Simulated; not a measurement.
The same ligand exchange along the group Al, Ga, In.

Program: an electronic-structure code. Geometries: PBE0-D4/def2-TZVP. ΔE: electronic, gas phase. CCSD(T)/CBS is the MP2 limit (def2-TZVPP, def2-QZVPP) plus CCSD(T) − MP2 in def2-TZVPP, frozen cores. This one scheme is used for every species. DFT in def2-TZVPP. Elements past krypton have def2 core potentials. For Ga, I, In outer-core shells are correlated without core-valence functions, which leaves a few kJ/mol of doubt a bond. Scalar relativity is left out up to krypton.

```tsv
reaction	B2PLYP (kcal/mol)	r2SCAN-D4 (kcal/mol)	revPBE-D4 (kcal/mol)	CCSD(T)/CBS(def2) (kcal/mol)
`[CH3][Al]([Cl])[Cl]` + HI → `[CH3][Al]([Cl])[I]` + HCl	3.2	3.0	2.3	1.7
`[CH3][Ga]([Cl])[Cl]` + HI → `[CH3][Ga]([Cl])[I]` + HCl	-2.6	-2.7	-3.1	-3.8
`[CH3][In]([Cl])[Cl]` + HI → `[CH3][In]([Cl])[I]` + HCl	-6.4	-6.5	-6.3	-8.0
```

Largest T1 diagnostic: 0.012, for `[CH3][In]([Cl])[Cl]`.

Wall times of runs on species here: PBE0-D4/def2-TZVP vibrational analysis (8 runs), 1.5 s to 4.1 min each. They ran on 2 to 4 threads of Arm Neoverse V1 or Arm Neoverse V2 (where recorded). Some shared hosts; development build.
